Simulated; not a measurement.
The numbers below are computed, except where a source is named.
All-electron atom: the actinium ion Ac1.75+ in [Hg] 7s2 6p(up 2.75, down 2.5) (fractional occupations, a model configuration).

Level of theory: scalar-relativistic Kohn-Sham, PBE, spin-polarised, spherical densities, finite nucleus; Fermi nuclear charge, rms radius 5.6697 fm (a radial shooting solver on a logarithmic mesh with Libxc functionals).

Energy parts (hartree):
| part | energy |
|---|---|
| total | -25690.4405 |
| kinetic | 29789.6153 |
| electron-nucleus | -64620.0787 |
| Hartree | 9584.1277 |
| exchange-correlation | -444.1048 |

Orbitals (lengths in bohr, moments of r in powers of bohr; r(90%) holds 90 % of the orbital's charge):
orbital,occ.,eigenvalue (hartree),r(90%),<r>
1s up,1,-3932.383,0.0264,0.01433
1s down,1,-3932.383,0.0264,0.01433
2s up,1,-726.5199,0.0939,0.06021
2s down,1,-726.5197,0.0939,0.06021
2p up,3,-610.5781,0.0909,0.05562
2p down,3,-610.5779,0.0909,0.05562
3s up,1,-181.6225,0.228,0.1553
3s down,1,-181.6223,0.228,0.1553
3p up,3,-149.1326,0.238,0.1588
3p down,3,-149.1323,0.238,0.1588
3d up,5,-119.4041,0.223,0.1442
3d down,5,-119.4039,0.223,0.1442
4s up,1,-45.56516,0.483,0.3378
4s down,1,-45.56482,0.483,0.3378
4p up,3,-34.93207,0.524,0.3625
4p down,3,-34.93171,0.524,0.3625
4d up,5,-23.71061,0.559,0.3773
4d down,5,-23.71021,0.559,0.3773
4f up,7,-11.63838,0.590,0.3787
4f down,7,-11.63794,0.590,0.3787
5s up,1,-10.22542,1.01,0.7143
5s down,1,-10.22450,1.01,0.7143
5p up,3,-7.01601,1.15,0.8044
5p down,3,-7.01514,1.15,0.8044
5d up,5,-3.52201,1.40,0.9593
5d down,5,-3.52055,1.40,0.9589
6s up,1,-2.04290,2.24,1.582
6s down,1,-2.03646,2.24,1.582
6p up,2.75,-1.26803,2.75,1.918
6p down,2.5,-1.26104,2.75,1.919
7s up,1,-0.52794,5.13,3.634
7s down,1,-0.52654,5.14,3.641

The highest occupied level is 7s down at -14.328 eV. Summed over all electrons, <r^2> = 78.21 bohr^2, which gives a Langevin (diamagnetic) susceptibility term of -61.9 x 10^-6 cm^3/mol. The density falls to 0.001 e/bohr^3 at r = 4.94 bohr. Spin moment in Bohr magnetons: 0.25. The electron density at the nucleus is 5.31e+06 e/bohr^3 (large components only).

The calculation behind this took 0.41 s (wall time) on one thread (processor not recorded).
